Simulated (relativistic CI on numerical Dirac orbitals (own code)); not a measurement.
Cf2+: 6s photoemission

Computed with this model: Dirac-Coulomb-Breit CI, KLI orbitals optimised for each configuration, model QED (radiative potential, 1s self-energy scaled to tabulated hydrogen-like ionisation energies), valence Slater integrals scaled by 0.8, multiplet model of photoemission in the sudden approximation; configurations [Rn] 5f10 → [Xe] 4f14 5d10 5f10 6s 6p6; 300 K; Lorentzian 2 eV and Gaussian 0.6 eV FWHM. Energies are those of the free ion, without screening or charge transfer. The energies are binding energies and can lie tens of eV above those of solids. Without intra-shell correlation the exchange splitting of an s hole comes out too large, often by half or more. S is read from ⟨S²⟩ = S(S + 1).

Computed curve for free ion, scaled to 100 at the maximum (points under 2 are left out and the grid is thinned):

| Energy (eV) | Intensity |
| --- | --- |
| 69.4 | 2.0 |
| 69.8 | 2.2 |
| 70.4 | 2.6 |
| 70.8 | 2.8 |
| 71.4 | 3.4 |
| 71.8 | 3.8 |
| 72.2 | 4.3 |
| 72.8 | 5.4 |
| 73.2 | 6.3 |
| 73.8 | 8.2 |
| 74.2 | 10.0 |
| 74.8 | 14.0 |
| 75.2 | 18.1 |
| 75.6 | 24.4 |
| 76.2 | 40.7 |
| 76.6 | 58.8 |
| 77.2 | 91.0 |
| 77.6 | 100.0 |
| 78.0 | 92.4 |
| 78.6 | 69.2 |
| 79.0 | 56.4 |
| 79.6 | 49.6 |
| 80.0 | 51.8 |
| 80.4 | 54.3 |
| 81.0 | 52.6 |
| 81.4 | 47.5 |
| 82.0 | 33.8 |
| 82.4 | 24.8 |
| 82.8 | 18.2 |
| 83.4 | 12.1 |
| 83.8 | 9.5 |
| 84.4 | 7.0 |
| 84.8 | 5.8 |
| 85.4 | 4.6 |
| 85.8 | 4.0 |
| 86.2 | 3.5 |
| 86.8 | 2.9 |
| 87.2 | 2.6 |
| 87.8 | 2.2 |
| 88.2 | 2.0 |

The ground state has S = 1.80, and the centroid lies at 78.76 eV.
